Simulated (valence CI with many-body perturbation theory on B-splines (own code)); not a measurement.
**Level structure of Fl³³⁺**

Calculated by configuration interaction combined with many-body perturbation theory (CI+MBPT): three valence electrons over a frozen Dirac-Fock core [Xe] 4f14 5d10, radial functions for each j: 7 s, 7 p, 7 d, 7 f, 4 g, 2 h, with the one-electron correlation potential Σ1, the two-electron term Σ2, the three-electron term Σ3, Breit, model QED; selected CI, second order for the rest, scaled by the run's own slope (own B-spline code, finite nucleus).

No measured spectrum was set against this ion. As an estimate, large intervals hold to a few tenths of a per cent, small ones and those within an open d or f shell to about a per cent. Excitations out of the core, of the other parity, are not computed and may begin above about 169 eV (a cautious bound); beyond it only levels of the ground parity were kept, without lifetimes. The start configuration was taken from a lighter ion of the sequence.

Levels 136 to 148 of 148, with energies above the lowest level, (5f5/2^3) J=9/2. "Leading %" is the weight of the configuration and term that name the level; weights of strongly mixed levels are sums over their largest components and can fall short. In the jj column 3d3/2^4 stands for four electrons in 3d with j = 3/2.

```tsv
No.	Configuration	Term	J	E (eV)	Leading %	g	Second component	Leading jj
136	5f²6p	²H°	11/2	198.12	48	1.135	37 % 5f²6p ⁴G°	5f7/2^2 6p3/2 (96 %)
137	5f²6p	²G°	9/2	198.28	40	1.150	36 % 5f²6p ⁴F°	5f7/2^2 6p3/2 (95 %)
138	5f²6p	²F°	5/2	198.80	40	1.073	39 % 5f²6p ²D°	5f7/2^2 6p3/2 (99 %)
139	5f²6p	²H°	11/2	199.06	43	1.142	41 % 5f²6p ⁴G°	5f7/2^2 6p3/2 (96 %)
140	5f²6p	⁴I°	15/2	199.11	53	1.135	46 % 5f²6p ²K°	5f7/2^2 6p3/2 (87 %)
141	5f²6p	²F°	7/2	199.47	50	1.147	18 % 5f²6p ⁴D°	5f7/2^2 6p3/2 (98 %)
142	5f²6p	²P°	1/2	201.14	69	0.911	19 % 5f²6p ²S°	5f7/2^2 6p3/2 (94 %)
143	5f²6p	²G°	9/2	201.75	46	1.060	31 % 5f²6p ²H°	5f7/2^2 6p3/2 (94 %)
144	5f²6p	²F°	7/2	202.12	49	1.229	36 % 5f²6p ⁴D°	5f7/2^2 6p3/2 (98 %)
145	5f²6p	²P°	3/2	202.78	49	1.223	32 % 5f²6p ²D°	5f7/2^2 6p3/2 (94 %)
146	5f²6p	²D°	5/2	203.68	54	1.230	24 % 5f²6p ⁴P°	5f7/2^2 6p3/2 (98 %)
147	5f²6p	²P°	3/2	208.75	74	1.317	8 % 5f²6p ⁴P°	5f7/2^2 6p3/2 (95 %)
148	6s²6p	²P°	3/2	226.04	97	1.332		6s^2 6p3/2 (97 %)
```

Where two levels of one J and parity lie close, their mixing, g and order are uncertain.

The calculation behind this took 83 s of wall time on one thread of Intel Xeon at 2.3 GHz. The host was shared with other jobs.
